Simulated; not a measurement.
Compare A (`C[SiH](F)[SiH2]N`) with its isomer B (`C[SiH2]N[SiH2]F`).

Program: an electronic-structure code. Geometries: PBE0-D4/def2-TZVP. ΔE: electronic, gas phase. CCSD(T)/CBS adds triple-zeta CCSD(T) − MP2 to the extrapolated MP2 energy (def2 sets, frozen cores). Functionals use def2-TZVPP. B3LYP here is the variant with VWN-RPA as its local correlation; programs differ in this. One conformer a species, not always the lowest.

Problem. Which isomer does CCSD(T)/CBS put lower? Give the gap. (Estimate.)

Solution. The calculation gave: B, by 22.9 kcal/mol.

Problem. Give E(B) − E(A) in kcal/mol with MP2/def2-TZVPP, CCSD/def2-TZVPP, B2PLYP, PBE-D4, r2SCAN-D4, B3LYP, ωB97M-V. (An estimate is asked.)

Solution. The calculation gave: MP2/def2-TZVPP -25.0, CCSD/def2-TZVPP -23.5, B2PLYP -23.1, PBE-D4 -17.6, r2SCAN-D4 -21.2, B3LYP -21.6, ωB97M-V -23.4. None reverses the order clearly.

Largest T1 diagnostic: 0.011.

In def2-TZVPP, CCSD(T) changes the Hartree–Fock value by +2.6 kcal/mol (the triples alone add +0.3 kcal/mol) and MP2 changes it by +0.8 kcal/mol. From PBE to PBE0 (25 % exact exchange), in def2-TZVPP and without D4, E(B) − E(A) moves by −1.7 kcal/mol.

Wall times of runs on species here (13 atoms): PBE-D4/def2-TZVPP single point (2 runs), 3.3 s each; CCSD(T)/def2-TZVPP single point (2 runs), 4.4 to 4.8 min each. They ran on 4 threads of Arm Neoverse V1. The hosts were shared with other jobs. The program was a development build.
